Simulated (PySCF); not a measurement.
C5H6O2, SMILES CC(=O)[C@H]1C=CO1. Atoms are numbered in the order given.

```xyz
13

C     -1.4683    -1.1581     0.3049
C     -0.9405     0.2230     0.5582
O     -1.3897     0.9781     1.3846
C      0.2592     0.6699    -0.2602
C      1.5984     0.2341     0.2897
C      1.7146    -0.4861    -0.8364
O      0.5223    -0.1522    -1.4277
H     -0.6502    -1.8935     0.3365
H     -2.2322    -1.4001     1.0537
H     -1.8984    -1.2096    -0.7071
H      0.1549     1.7296    -0.5397
H      2.1675     0.4322     1.1924
H      2.4176    -1.1626    -1.3275
```
Charge 0, spin multiplicity 1.

Geometry: PBE0-D3(BJ)/def2-SVP. The structure was generated by enumeration; whether it is a known compound was not checked. One conformer was computed; it need not be the lowest.

All values below come from PBE/pcSseg-1 run with PySCF.

GIAO shieldings, no solvent; atoms alike by connectivity are averaged. δ = σ(ref) − σ: ¹³C against TMS (σ = 182.0 ppm); ¹⁷O against H2O (σ = 334.3 ppm); ¹H against TMS (σ = 31.49 ppm), references at their B3LYP-D3(BJ)/def2-TZVP geometries, non-relativistic.

**Question.** Estimate the chemical shifts. (Estimate from the structure and the level; the computed values follow.)

**Answer.** 
```
nucleus        atoms  count  δ (ppm)
-------  -----------  -----  -------
¹³C               C2      1    208.9
¹³C               C6      1    166.7
¹³C               C5      1    112.6
¹³C               C4      1     99.7
¹³C               C1      1     26.9
¹⁷O               O3      1    667.8
¹⁷O               O7      1    211.7
¹H               H13      1     7.36
¹H               H12      1     6.03
¹H               H11      1     5.65
¹H       H8, H9, H10      3     2.53
```
